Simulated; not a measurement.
`C=C[CH2][Al]([Cl])[Cl]` and `C=CCB(Cl)Cl` differ in one element.

PBE0-D4/def2-TZVP geometries, multiplicity 1. Each molecule was computed in one conformer, which needn't be the lowest.

| property | `C=C[CH2][Al]([Cl])[Cl]` |
| --- | --- |
| HOMO energy (PBE/def2-TZVPP) / eV | -6.27 |
| LUMO energy (B3LYP/def2-TZVPP) / eV | -1.31 |
| ideal-gas entropy at 298 K and 1 bar (rigid rotor, harmonic PBE0-D4/def2-TZVP) / J/(mol·K) | 382 |
| HOMO–LUMO gap (B3LYP/def2-TZVPP) / eV | 5.82 |
| HOMO–LUMO gap (ωB97M-V/def2-TZVPP) / eV | 10.25 |
| size of the dipole moment (ωB97M-V/def2-TZVPP) / D | 2.61 |

(1) Give the same properties after the change, and the shifts. (An estimate is asked.)

## Answers

(1) The program gave:
```csv
property,`C=CCB(Cl)Cl`,shift
HOMO energy (PBE/def2-TZVPP) / eV,-6.44,-0.17
LUMO energy (B3LYP/def2-TZVPP) / eV,-1.59,-0.28
"ideal-gas entropy at 298 K and 1 bar (rigid rotor, harmonic PBE0-D4/def2-TZVP) / J/(mol·K)",368,-14
HOMO–LUMO gap (B3LYP/def2-TZVPP) / eV,5.77,-0.05
HOMO–LUMO gap (ωB97M-V/def2-TZVPP) / eV,10.48,0.23
size of the dipole moment (ωB97M-V/def2-TZVPP) / D,1.20,-1.41
```

With PBE0 the HOMO falls by 0.24 eV and the LUMO falls by 0.30 eV, so the gap narrows by about 0.06 eV. PBE moves the HOMO by -0.17 eV and ωB97M-V by -0.36 eV. Dipoles are sizes alone; their direction can turn. Modes under 60 cm⁻¹, often nearly free rotors, make the harmonic entropy too high.

B3LYP here is the variant with VWN-RPA as its local correlation; programs differ in this.

Positive LUMOs are unbound, so they and the gaps depend on the basis.

Wall times of runs on species here (11 atoms): PBE0-D4/def2-TZVPP single point (2 runs), 3.7 to 8.5 s each; B97M-V/def2-TZVPP single point (2 runs), 11 to 15 s each; wB97M-V/def2-TZVPP single point (2 runs), 12 to 23 s each; PBE0-D4/def2-TZVP relaxation (2 runs), 47 to 80 s each; PBE0-D4/def2-TZVP vibrational analysis (2 runs), 3.2 to 5 min each. They ran on 4 threads of Arm Neoverse V1 or Arm Neoverse V2. The hosts were shared, and the program was a development build.
